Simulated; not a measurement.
`F[CH2][AlH][Br]` + `C[SiH3]` → `[SiH3][CH2][AlH][Br]` + fluoromethane  (formal exchange of groups at the Al–C bond)

Program: an electronic-structure code. Geometries: PBE0-D4/def2-TZVP. ΔE: electronic, gas phase. CCSD(T)/CBS is the MP2 limit (def2-TZVPP, def2-QZVPP) plus CCSD(T) − MP2 in def2-TZVPP, frozen cores. This one scheme is used for every species. Functionals use def2-TZVPP. B3LYP here is the variant with VWN-RPA as its local correlation; programs differ in this. For Br outer-core shells are correlated without core-valence functions, which leaves a few kJ/mol of doubt a bond. Scalar relativity is left out up to krypton. Each species was taken in one conformer, which may not be the lowest.

`F[CH2][AlH][Br]`:

Cartesian coordinates in Å:
```
F -0.167 0.776 -1.706
C -0.342 0.812 -0.327
Al 0.315 -0.815 0.583
Br 1.226 -2.470 -0.636
H -1.411 0.967 -0.123
H 0.167 1.706 0.059
H 0.212 -0.975 2.150
```

`C[SiH3]`:

Z-matrix (Å, degrees):
```
C
Si 1 1.871
H 1 1.092 2 110.8
H 1 1.092 2 110.8 3 -120.0
H 1 1.092 2 110.8 3 120.0
H 2 1.488 1 110.7 3 -179.9
H 2 1.488 1 110.7 3 -59.9
H 2 1.488 1 110.7 3 60.1
```

`[SiH3][CH2][AlH][Br]`:

Z-matrix (Å, degrees):
```
Si
C 1 1.870
H 1 1.491 2 110.0
H 1 1.488 2 112.1 3 120.2
H 1 1.487 2 110.2 3 -118.8
Al 2 1.935 1 113.8 3 55.7
H 2 1.096 1 108.4 3 -65.8
H 2 1.096 1 107.9 3 177.1
Br 6 2.261 2 117.9 1 81.5
H 6 1.577 2 124.7 1 -97.5
```

`CF`:

Z-matrix (Å, degrees):
```
C
F 1 1.376
H 1 1.092 2 109.1
H 1 1.092 2 109.1 3 -120.0
H 1 1.092 2 109.1 3 120.0
```

Question: Is it downhill or uphill in electronic energy at CCSD(T)/CBS, and by how much? (Estimate.)

Answer: Computed: Downhill: ΔE = -42.8 kJ/mol.

Question: What do these levels give: B3LYP-D4, ωB97X-V, PBE, r2SCAN, HF/def2-TZVPP, MP2/def2-TZVPP, CCSD/def2-TZVPP, CCSD(T)/def2-TZVPP, HF/def2-QZVPP, SCS-MP2/def2-QZVPP, MP2/CBS(def2), CCSD/CBS(def2)? (Best estimate.)

Answer: Computed: B3LYP-D4 -36.5, ωB97X-V -38.1, PBE -33.0, r2SCAN -38.3, HF/def2-TZVPP -40.1, MP2/def2-TZVPP -47.4, CCSD/def2-TZVPP -42.5, CCSD(T)/def2-TZVPP -43.4, HF/def2-QZVPP -40.1, SCS-MP2/def2-QZVPP -44.3, MP2/CBS(def2) -46.8, CCSD/CBS(def2) -41.9 kJ/mol.

Largest T1 diagnostic among the species: 0.010.

In def2-TZVPP, CCSD(T) changes the Hartree–Fock value by −3.3 kJ/mol (the triples alone add −0.9 kJ/mol) and MP2 changes it by −7.3 kJ/mol. From PBE to PBE0 (25 % exact exchange), in def2-TZVPP and without D4, ΔE moves by −4.6 kJ/mol. The D4 term adds −4.4 kJ/mol with B3LYP and −2.6 kJ/mol with PBE0; it sums over pairs of atoms, weighted by their polarisabilities, and B3LYP, whose exchange is more repulsive, gets the larger term.

Wall-clock times of runs on species here (5 to 10 atoms): PBE0-D4/def2-TZVPP single point (4 runs), 0.55 to 3.6 s each on 2 to 4 threads; B3LYP-D4/def2-TZVPP single point (4 runs), 0.8 to 6 s each on 2 to 4 threads; PBE0-D4/def2-TZVP relaxation (4 runs), 2.9 to 44 s each on 2 to 4 threads; CCSD(T)/def2-QZVPP single point, 16 s on 2 threads; MP2/def2-QZVPP single point (2 runs), 14 to 24 s each on 2 to 4 threads; CCSD(T)/def2-TZVPP single point (4 runs), 1.5 s to 2.7 min each on 2 to 4 threads. They ran on various Arm Neoverse and Intel Xeon processors (where recorded). Some hosts were shared with other jobs. The program was a development build.
